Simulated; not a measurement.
Q: The mean radii <r> (bohr) of the occupied orbitals of an atom or ion are listed with their occupations. All-electron calculation, Dirac Kohn-Sham, exchange-only PBE, spin-unpolarised, spherical densities, finite nucleus; Fermi nuclear charge, rms radius of each element as measured or else 0.836 A^(1/3) + 0.57 fm. Program: a radial shooting solver on a logarithmic mesh with Libxc functionals.

orbital  occ.      <r>
1s1/2       2  0.01220
2s1/2       2  0.05028
2p1/2       2  0.04022
2p3/2       4  0.05141
3s1/2       2   0.1299
3p1/2       2   0.1213
3p3/2       4   0.1403
3d3/2       4   0.1202
3d5/2       6   0.1257
4s1/2       2   0.2613
4p1/2       2   0.2559
4p3/2       4   0.2837
4d3/2       2   0.2700

Name the element and its charge. Open shells, if any, fill j = l - 1/2 first.

A: Z = 99, einsteinium, charge +61: Es61+ in [Kr] 4d2. The 1s radius gives Z: for a bare nucleus <r> = (2 gamma + 1)/(2Z) with gamma = sqrt(1 - (Z/c)^2), 0.01203 bohr for Z = 99, and screening makes it slightly larger (0.01220 here). The occupations add up to 38, and the charge is Z minus that.

The calculation behind this took 0.1 s of wall time on one thread (processor not recorded).
